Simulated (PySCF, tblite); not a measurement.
C8H15P.
SMILES: `C=C[C@@H]1C[C@H](C)CP1C`

Jobs on this species (24 atoms, 78 electrons) with PySCF (density fitting) and tblite. Hardware of each: AMD EPYC, one thread (shared host). Times come from a shared host and carry two figures at best.

```
level and settings                                                                                                work  basis functions  SCF cycles  wall time
          GFN2-xTB                                                                       Hessian by finite differences                –           –          –
          GFN2-xTB                                                                                   L-BFGS relaxation                –           –          –
     PBE0/pcSseg-1  shieldings, ring-centre shieldings, charges and field gradients, density and orbital grids written              235          13    2.6 min
```

Fill in the missing figures.

***

Compound: C₅H₁₄AlAs.
SMILES: `C=C[C@@H](CC)[AsH2+][AlH3-]`

Jobs on this species (21 atoms, 90 electrons) with PySCF (density fitting) and tblite. Hardware of each: an Arm Neoverse N1 with one thread, no GPU, on a shared host. Times come from a shared host and carry two figures at best.

All jobs:

| level and settings | work | basis functions | SCF cycles | wall time |
| --- | --- | --- | --- | --- |
| GFN2-xTB | Hessian by finite differences | – | – | – |
| GFN2-xTB | L-BFGS relaxation | – | – | – |
| PBE0/pcSseg-1 | shieldings, charges and field gradients | 220 | 12 | 90 s |

***

C9H10O.
SMILES: `C=CCC1=C[C@@H]2C=C[C@H]1O2`

Jobs on this species (20 atoms, 72 electrons) with PySCF (density fitting). Hardware of each: an Arm Neoverse N1 with one thread, shared host. Times come from a shared host and carry two figures at best.

| level and settings | work | basis functions | SCF cycles | wall time |
| --- | --- | --- | --- | --- |
| PBE0-D3(BJ)/def2-SVP, grid level 1 | geometry optimisation from a GFN2-xTB start | 190 | ? | ? |
| PBE0/pcSseg-1, IEF-PCM dimethylsulfoxide | shieldings, ring-centre shieldings | 220 | 14 | 71 s |
| PBE0/pcSseg-1, IEF-PCM chloroform | shieldings, ring-centre shieldings, charges and field gradients | 220 | 14 | 74 s |

Problem. Fill in the missing figures.

Solution. 
- PBE0-D3(BJ)/def2-SVP, grid level 1; geometry optimisation from a GFN2-xTB start: 3.1 min, 42 SCF cycles

Problem. What do all jobs in the table cost together?

Solution. About 5.5 min; the longest takes about 56 % of that, and about 2.6 times as long as the shortest.

***

Species: C4H9GaO2Si.
SMILES: `O=CC1=[CH][GaH2-][O+]([SiH3])C1`

Jobs on this species (17 atoms, 94 electrons) with PySCF (density fitting) and tblite. Hardware of each: one thread of an Arm Neoverse N1 (shared host). Other jobs ran on the host; a repeat could differ by tens of per cent or more.

```tsv
level and settings	work	basis functions	SCF cycles	wall time
GFN2-xTB	L-BFGS relaxation	–	–	–
PBE0/pcSseg-1	shieldings, ring-centre shieldings, charges and field gradients, density and orbital grids written	212	13	96 s
GFN2-xTB	Hessian by finite differences	–	–	–
```

Task: Fill in the missing figures.

Result: 
